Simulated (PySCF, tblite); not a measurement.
Isomers of C8H6N (doublet state). Computed with GFN2-xTB (tblite): harmonic, unscaled wavenumbers at the GFN2-xTB geometry, gas phase. Against measured fundamentals such values can be off by several per cent, at times by over 20. One conformer each. Open shells enter through the occupations alone, without spin polarisation, and single modes of such species can be off by tens of per cent.

Electronic energies: B3LYP/pcH-1 single points on the GFN2-xTB geometries (PySCF, gas phase).

```tsv
SMILES	electronic energy, lowest = 0 (kcal/mol)
C=C1[C]=CC(CC#N)=C1	35.2
[CH2]C#Cc1ccccn1	0.0
[H]/[C]=C1\C=CC(CC#N)=C1	30.2
C=C1[C]=C(CC#N)C=C1	35.3
```

Q: How do GFN2-xTB zero-point energies change the relative energies?

A: 
```tsv
SMILES	ZPE (kcal/mol)	of it from modes above 1550 cm⁻¹	electronic (kcal/mol)	with ZPE, lowest = 0 (kcal/mol)	lowest mode (cm⁻¹)	rings
[CH2]C#Cc1ccccn1	67.9	31.7	0.0	0.0	80	1
[H]/[C]=C1\C=CC(CC#N)=C1	67.8	36.9	30.2	30.1	29	1
C=C1[C]=CC(CC#N)=C1	68.3	36.8	35.2	35.6	28	1
C=C1[C]=C(CC#N)C=C1	68.3	36.7	35.3	35.7	29	1
```

The zero-point energies span 0.5 kcal/mol, from `[H]/[C]=C1\C=CC(CC#N)=C1` to `C=C1[C]=C(CC#N)C=C1`. The order is unchanged.

Q: And how do the electronic energies of GFN2-xTB itself compare?

A: `[CH2]C#Cc1ccccn1` 0.0; `[H]/[C]=C1\C=CC(CC#N)=C1` 42.0; `C=C1[C]=CC(CC#N)=C1` 47.6; `C=C1[C]=C(CC#N)C=C1` 48.1 kcal/mol, lowest = 0. Against the energies above, taken from the same isomer `[CH2]C#Cc1ccccn1`, the largest difference is 12.8 kcal/mol.

Q: What do entropy and thermal enthalpy add at 298.15 K and 1 bar (rigid rotor, harmonic oscillator, one conformer each)?

A: 
| SMILES | point group | symmetry number | S (cal/(mol K)) | H − H(0) (kcal/mol) | ZPE + H − H(0) − TS (kcal/mol) |
| --- | --- | --- | --- | --- | --- |
| [CH2]C#Cc1ccccn1 | Cs | 1 | 90.5 | 5.81 | 46.7 |
| [H]/[C]=C1\C=CC(CC#N)=C1 | C1 | 1 | 92.8 | 5.88 | 46.0 |
| C=C1[C]=CC(CC#N)=C1 | C1 | 1 | 92.9 | 5.88 | 46.5 |
| C=C1[C]=C(CC#N)C=C1 | C1 | 1 | 92.9 | 5.88 | 46.5 |

S holds R ln(2S + 1) for the spin.

Wall times with 15 atoms in the input: PySCF (4 runs), 85 s to 3 min each. They ran on one thread of various AMD EPYC and Arm Neoverse processors. The hosts were shared with other jobs.
